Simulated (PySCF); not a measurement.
All values below come from r2SCAN-D4/def2-TZVP (PySCF 2.14.0).

```python
import json, numpy as np
from pyscf import gto, dft
from fastk import lowrank_exchange
atoms = """
B      1.302153    -0.556055    -0.095763
B     -0.048831     0.411508     0.108249
B     -1.509555    -0.374676    -0.161990
O     -0.060075     1.742131     0.464113
H      1.745959    -1.224036     0.795789
H      1.826494    -0.697076    -1.164999
H     -1.996403    -0.446135    -1.255004
H     -2.077466    -0.969908     0.709796
H      0.817726     2.114248     0.599810
"""
def scf(charge, spin, dm0=None):
    mol = gto.M(atom=atoms, basis='def2-tzvp', ecp={}, charge=charge, spin=spin, verbose=4, max_memory=5040)
    mf = dft.KS(mol, xc='r2scan').density_fit(auxbasis="def2-universal-jkfit")
    mf.disp = 'd4'
    mf.grids.level = 4
    mf.conv_tol = 1e-8
    mf.max_cycle = 60
    mf.kernel(dm0)
    if not mf.converged:
        mf = mf.newton().run(mf.mo_coeff, mf.mo_occ).undo_soscf()
    return mf
mf = scf(0, 0)
lowrank_exchange(mf)  # same exchange matrices as the stock routine, built faster for response steps
e, occ = np.ravel(mf.mo_energy), np.ravel(mf.mo_occ)
ev = 27.211386245988
occupied, empty = np.sort(e[occ > 0]) * ev, np.sort(e[occ == 0]) * ev
print("highest occupied levels (eV):", np.round(occupied[-6:], 3))
print("lowest empty levels (eV):", np.round(empty[:6], 3))
res = dict(converged=bool(mf.converged), energy=mf.e_tot, dispersion=float(mf.get_dispersion()) if mf.do_disp() else 0.0, nlc=bool(mf.do_nlc()), nao=mf.mol.nao, cycles=mf.cycles,
           occupied=occupied[-8:].tolist(), empty=empty[:8].tolist(), dipole=mf.dip_moment().tolist(), s2=float(mf.spin_square()[0]),
           mulliken=mf.mulliken_pop(verbose=3)[1].tolist(), meta_lowdin=mf.mulliken_meta(verbose=3)[1].tolist())
mf.grids = dft.gen_grid.Grids(mf.mol).set(level=2).build()  # coarser grid for the response steps
for singlet, n in ((True, 6), (False, 3)):
    td = mf.TDA(); td.singlet = singlet; td.nstates = n; td.conv_tol = 1e-4; td.kernel(); td.analyze(verbose=3)
    res["singlets" if singlet else "triplets"] = dict(e=(td.e * ev).tolist(), converged=np.ravel(td.converged).tolist(), f=td.oscillator_strength().tolist() if singlet else None)
dm = mf.make_rdm1()
res["vertical"] = []
for charge, spin in [(1, 1)]:
    ion = scf(charge, spin, np.array([dm / 2, dm / 2]) if dm.ndim == 2 else dm.sum(0))
    res["vertical"].append(dict(charge=charge, spin=spin, energy=ion.e_tot, converged=bool(ion.converged), s2=float(ion.spin_square()[0]), homo=float(np.ravel(ion.mo_energy)[np.ravel(ion.mo_occ) > 0].max() * ev)))
json.dump(res, open("result.json", "w"))
```

Output (fastk is a local helper that only speeds up exchange builds; the second block of atomic charges is the meta-Löwdin one):

```
nuclear repulsion = 81.6083447083369
number of shells = 64
number of NR pGTOs = 224
number of NR cGTOs = 154
basis = def2-tzvp
ecp = {}

******** <class 'pyscf.df.df_jk.DFRKS'> ********
method = DFRKS
initial guess = minao
damping factor = 0
level_shift factor = 0
DIIS = <class 'pyscf.scf.diis.CDIIS'>
diis_start_cycle = 1
diis_space = 8
diis_damp = 0
SCF conv_tol = 1e-08
SCF conv_tol_grad = None
SCF max_cycles = 60
direct_scf = False
XC library pyscf.dft.libxc version 7.1.2
    S. Lehtola, C. Steigemann, M. J. T. Oliveira, and M. A. L. Marques,  SoftwareX 7, 1–5 (2018)
XC functionals = r2scan
    J. W. Furness, A. D. Kaplan, J. Ning, J. P. Perdew, and J. Sun,  J. Phys. Chem. Lett. 11, 8208–8215 (2020)
    J. W. Furness, A. D. Kaplan, J. Ning, J. P. Perdew, and J. Sun,  J. Phys. Chem. Lett. 11, 9248–9248 (2020)
    J. W. Furness, A. D. Kaplan, J. Ning, J. P. Perdew, and J. Sun,  J. Phys. Chem. Lett. 11, 8208–8215 (2020)
    J. W. Furness, A. D. Kaplan, J. Ning, J. P. Perdew, and J. Sun,  J. Phys. Chem. Lett. 11, 9248–9248 (2020)
radial grids:
    Treutler-Ahlrichs [JCP 102, 346 (1995); DOI:10.1063/1.469408] (M4) radial grids

becke partition: Becke, JCP 88, 2547 (1988); DOI:10.1063/1.454033
grids dens level: 4
symmetrized grids: False
small_rho_cutoff = 0
Initial guess from minao.
tot grids = 191112
Calc dispersion correction with DFTD4.
Parameters: xc=r2scan, atm=True
init E= -152.662612898607
  HOMO = -0.315922886269814  LUMO = -0.187428461492988  gap/eV = 3.49651
cycle= 1 E= -152.610207432511  delta_E= 0.0524  |g|= 0.671  |ddm|= 2.21
  HOMO = -0.143200627038773  LUMO = -0.0890221717229238  gap/eV = 1.47427
cycle= 2 E= -152.298221607247  delta_E= 0.312  |g|= 1.41  |ddm|= 1.86
  HOMO = -0.207816747501674  LUMO = -0.104762960291417  gap/eV = 2.80424
cycle= 3 E= -152.688357086136  delta_E= -0.39  |g|= 0.169  |ddm|= 1.48
  HOMO = -0.236923617275576  LUMO = -0.128461144430251  gap/eV = 2.95141
cycle= 4 E= -152.696036179191  delta_E= -0.00768  |g|= 0.0465  |ddm|= 0.182
  HOMO = -0.22895692283544  LUMO = -0.123531938485488  gap/eV = 2.86876
cycle= 5 E= -152.69669755744  delta_E= -0.000661  |g|= 0.0137  |ddm|= 0.0679
  HOMO = -0.229701955432549  LUMO = -0.123107837420765  gap/eV = 2.90057
cycle= 6 E= -152.696757649862  delta_E= -6.01e-05  |g|= 0.00413  |ddm|= 0.0182
  HOMO = -0.229883277500328  LUMO = -0.123346689678741  gap/eV = 2.89901
cycle= 7 E= -152.696762660246  delta_E= -5.01e-06  |g|= 0.00123  |ddm|= 0.00509
  HOMO = -0.229849666259867  LUMO = -0.123343687709593  gap/eV = 2.89818
cycle= 8 E= -152.696763187584  delta_E= -5.27e-07  |g|= 0.000292  |ddm|= 0.00172
  HOMO = -0.229871682687573  LUMO = -0.12334841013946  gap/eV = 2.89865
cycle= 9 E= -152.696763216071  delta_E= -2.85e-08  |g|= 5.82e-05  |ddm|= 0.000391
  HOMO = -0.229876835794091  LUMO = -0.123352709623358  gap/eV = 2.89867
cycle= 10 E= -152.696763217129  delta_E= -1.06e-09  |g|= 9.1e-06  |ddm|= 5.71e-05
  HOMO = -0.229875856793626  LUMO = -0.123351984544762  gap/eV = 2.89866
Extra cycle  E= -152.696763217132  delta_E= -3.04e-12  |g|= 9.08e-06  |ddm|= 1.57e-05
converged SCF energy = -152.696763217132
highest occupied levels (eV): [-10.374  -9.552  -8.995  -8.565  -8.455  -6.255]
lowest empty levels (eV): [-3.357 -1.372 -0.781  1.178  2.5    3.108]
Calc dispersion correction with DFTD4.
Parameters: xc=r2scan, atm=True
Dipole moment(X, Y, Z, Debye):  1.35387,  0.53099,  0.19781
 ** Mulliken atomic charges  **
charge of    0B =     -0.08596
charge of    1B =      0.21779
charge of    2B =     -0.09341
charge of    3O =     -0.40989
charge of    4H =      0.01500
charge of    5H =      0.01501
charge of    6H =      0.01074
charge of    7H =      0.01072
charge of    8H =      0.32001
 ** Mulliken atomic charges  **
charge of    0B =     -0.09566
charge of    1B =      0.15021
charge of    2B =     -0.05915
charge of    3O =     -0.47503
charge of    4H =      0.03228
charge of    5H =      0.03229
charge of    6H =      0.03156
charge of    7H =      0.03157
charge of    8H =      0.35194
tot grids = 71696

******** <class 'pyscf.tdscf.rks.TDA'> for <class 'pyscf.df.df_jk.DFRKS'> ********
nstates = 6 singlet
deg_eia_thresh = 1.000e-03
wfnsym = None
conv_tol = 0.0001
eigh lindep = 1e-12
eigh level_shift = 0
eigh max_cycle = 100

Excitation energies (eV)
[3.29830882 4.88104956 5.08797343 5.19585575 5.63684807 5.74924744]

** Singlet excitation energies and oscillator strengths **
Excited State   1:      3.29831 eV    375.90 nm  f=0.0391
Excited State   2:      4.88105 eV    254.01 nm  f=0.0002
Excited State   3:      5.08797 eV    243.68 nm  f=0.0005
Excited State   4:      5.19586 eV    238.62 nm  f=0.0004
Excited State   5:      5.63685 eV    219.95 nm  f=0.0000
Excited State   6:      5.74925 eV    215.65 nm  f=0.0059

******** <class 'pyscf.tdscf.rks.TDA'> for <class 'pyscf.df.df_jk.DFRKS'> ********
nstates = 3 triplet
deg_eia_thresh = 1.000e-03
wfnsym = None
conv_tol = 0.0001
eigh lindep = 1e-12
eigh level_shift = 0
eigh max_cycle = 100

Excitation energies (eV)
[2.19089194 4.21613907 4.57908417]

** Triplet excitation energies and oscillator strengths **
Excited State   1:      2.19089 eV    565.91 nm  f=0.0000
Excited State   2:      4.21614 eV    294.07 nm  f=0.0000
Excited State   3:      4.57908 eV    270.76 nm  f=0.0000

nuclear repulsion = 81.6083447083369
number of shells = 64
number of NR pGTOs = 224
number of NR cGTOs = 154
basis = def2-tzvp
ecp = {}

******** <class 'pyscf.df.df_jk.DFUKS'> ********
method = DFUKS
initial guess = minao
damping factor = 0
level_shift factor = 0
DIIS = <class 'pyscf.scf.diis.CDIIS'>
diis_start_cycle = 1
diis_space = 8
diis_damp = 0
SCF conv_tol = 1e-08
SCF conv_tol_grad = None
SCF max_cycles = 60
direct_scf = False
number electrons alpha = 14  beta = 13
XC library pyscf.dft.libxc version 7.1.2
    S. Lehtola, C. Steigemann, M. J. T. Oliveira, and M. A. L. Marques,  SoftwareX 7, 1–5 (2018)
XC functionals = r2scan
    J. W. Furness, A. D. Kaplan, J. Ning, J. P. Perdew, and J. Sun,  J. Phys. Chem. Lett. 11, 8208–8215 (2020)
    J. W. Furness, A. D. Kaplan, J. Ning, J. P. Perdew, and J. Sun,  J. Phys. Chem. Lett. 11, 9248–9248 (2020)
    J. W. Furness, A. D. Kaplan, J. Ning, J. P. Perdew, and J. Sun,  J. Phys. Chem. Lett. 11, 8208–8215 (2020)
    J. W. Furness, A. D. Kaplan, J. Ning, J. P. Perdew, and J. Sun,  J. Phys. Chem. Lett. 11, 9248–9248 (2020)
radial grids:
    Treutler-Ahlrichs [JCP 102, 346 (1995); DOI:10.1063/1.469408] (M4) radial grids

becke partition: Becke, JCP 88, 2547 (1988); DOI:10.1063/1.454033
grids dens level: 4
symmetrized grids: False
small_rho_cutoff = 0
tot grids = 191112
Calc dispersion correction with DFTD4.
Parameters: xc=r2scan, atm=True
init E= -152.696564071621
  alpha nocc = 14  HOMO = -0.229876610924734  LUMO = -0.123352475357525
  beta  nocc = 13  HOMO = -0.310723483192773  LUMO = -0.229876610924734

WARN: HOMO -0.229876610924734 >= LUMO -0.229876610924734

cycle= 1 E= -152.311984952773  delta_E= 0.385  |g|= 0.222  |ddm|= 0.572
  alpha nocc = 14  HOMO = -0.575336273714687  LUMO = -0.39637690191876
  beta  nocc = 13  HOMO = -0.569034459990284  LUMO = -0.534002335346237
  HOMO = -0.56903445999  LUMO = -0.534002335346  gap/eV = 0.95327
cycle= 2 E= -152.309911223826  delta_E= 0.00207  |g|= 0.249  |ddm|= 0.537
  alpha nocc = 14  HOMO = -0.520207689612658  LUMO = -0.35172588739719
  beta  nocc = 13  HOMO = -0.544831270292738  LUMO = -0.466834663237272
  HOMO = -0.520207689613  LUMO = -0.466834663237  gap/eV = 1.45235
cycle= 3 E= -152.351950580146  delta_E= -0.042  |g|= 0.0315  |ddm|= 0.214
  alpha nocc = 14  HOMO = -0.516043201988435  LUMO = -0.343108006709159
  beta  nocc = 13  HOMO = -0.534097255974318  LUMO = -0.458082436362545
  HOMO = -0.516043201988  LUMO = -0.458082436363  gap/eV = 1.57719
cycle= 4 E= -152.352594219012  delta_E= -0.000644  |g|= 0.0118  |ddm|= 0.0408
  alpha nocc = 14  HOMO = -0.516360064656556  LUMO = -0.343636033577845
  beta  nocc = 13  HOMO = -0.534381194736049  LUMO = -0.455727653276895
  HOMO = -0.516360064657  LUMO = -0.455727653277  gap/eV = 1.64989
cycle= 5 E= -152.352682885583  delta_E= -8.87e-05  |g|= 0.0061  |ddm|= 0.0143
  alpha nocc = 14  HOMO = -0.516892075955205  LUMO = -0.343929831209756
  beta  nocc = 13  HOMO = -0.535354292233314  LUMO = -0.455497477918261
  HOMO = -0.516892075955  LUMO = -0.455497477918  gap/eV = 1.67063
cycle= 6 E= -152.352688892698  delta_E= -6.01e-06  |g|= 0.00581  |ddm|= 0.00749
  alpha nocc = 14  HOMO = -0.517215568672921  LUMO = -0.343765336200985
  beta  nocc = 13  HOMO = -0.535194320466724  LUMO = -0.455309089830813
  HOMO = -0.517215568673  LUMO = -0.455309089831  gap/eV = 1.68456
cycle= 7 E= -152.352704288393  delta_E= -1.54e-05  |g|= 0.00145  |ddm|= 0.00404
  alpha nocc = 14  HOMO = -0.517339110675199  LUMO = -0.343857623639419
  beta  nocc = 13  HOMO = -0.535070724243993  LUMO = -0.455303554139917
  HOMO = -0.517339110675  LUMO = -0.45530355414  gap/eV = 1.68807
cycle= 8 E= -152.352705482478  delta_E= -1.19e-06  |g|= 0.000664  |ddm|= 0.00176
  alpha nocc = 14  HOMO = -0.51739183166945  LUMO = -0.343873879807095
  beta  nocc = 13  HOMO = -0.535169243284203  LUMO = -0.455288391893497
  HOMO = -0.517391831669  LUMO = -0.455288391893  gap/eV = 1.68992
cycle= 9 E= -152.35270587808  delta_E= -3.96e-07  |g|= 0.000151  |ddm|= 0.000808
  alpha nocc = 14  HOMO = -0.517386333972787  LUMO = -0.343864946113264
  beta  nocc = 13  HOMO = -0.535163412956558  LUMO = -0.455270809576781
  HOMO = -0.517386333973  LUMO = -0.455270809577  gap/eV = 1.69025
cycle= 10 E= -152.352705894396  delta_E= -1.63e-08  |g|= 3.83e-05  |ddm|= 0.000179
  alpha nocc = 14  HOMO = -0.517387892112509  LUMO = -0.34386618702656
  beta  nocc = 13  HOMO = -0.535168066664045  LUMO = -0.455274897555107
  HOMO = -0.517387892113  LUMO = -0.455274897555  gap/eV = 1.69018
cycle= 11 E= -152.352705895726  delta_E= -1.33e-09  |g|= 1.26e-05  |ddm|= 5.42e-05
  alpha nocc = 14  HOMO = -0.51739250432864  LUMO = -0.343868759159299
  beta  nocc = 13  HOMO = -0.535169767657045  LUMO = -0.45527934681061
  HOMO = -0.517392504329  LUMO = -0.455279346811  gap/eV = 1.69019
Extra cycle  E= -152.352705895675  delta_E= 5.1e-11  |g|= 1.96e-05  |ddm|= 2.37e-05
converged SCF energy = -152.352705895675  <S^2> = 0.7600769  2S+1 = 2.0100516
```

Cost: roughly 9 core-minutes.
